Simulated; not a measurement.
Results of a calculation; reference values are marked as such.
Sg I, configuration [Rn] 5f14 6d4 7s2 (the NIST ground configuration). Level of theory: scalar-relativistic Kohn-Sham, PBE, spin-polarised, spherical densities, point nucleus; open shells are filled with parallel spins first (spin-orbit coupling, left out, can overturn this in heavy ions) (a radial shooting solver on a logarithmic mesh with Libxc functionals).

Unscreened Slater integrals over Kohn-Sham orbitals (cm^-1). They are taken over the spin-up orbitals.

integral    value
F0(6d,6d)   86056
F2(6d,6d)   44002
F4(6d,6d)   28736
F0(6d,7s)   74101
G2(6d,7s)   29477
F0(6d,5f)  111060
F2(6d,5f)   29969
F4(6d,5f)   14528
G1(6d,5f)   12046
G3(6d,5f)  9845.7
G5(6d,5f)  7654.6
F0(6d,6p)  104080
F2(6d,6p)   46853
G1(6d,6p)   50000
G3(6d,6p)   31112
F0(7s,7s)   67528
F0(7s,5f)   86570
G3(7s,5f)  3700.2
F0(7s,6p)   82991
G1(7s,6p)  9119.4
F0(5f,5f)  229850
F2(5f,5f)  115490
F4(5f,5f)   76184
F6(5f,5f)   56275
F0(5f,6p)  167260
F2(5f,6p)   68857
G2(5f,6p)   38028
G4(5f,6p)   29119
F0(6p,6p)  143440
F2(6p,6p)   78390

Derived for the open shells (J is the average intra-shell exchange parameter used in DFT+U). 6d: Racah B = F2/49 - 5 F4/441 = 572.2 cm^-1, C = 35 F4/441 = 2281 cm^-1, C/B = 3.99, F4/F2 = 0.653, J = (F2 + F4)/14 = 5196 cm^-1.

Time and hardware: the calculation behind this took 0.44 s on one thread (processor not recorded).
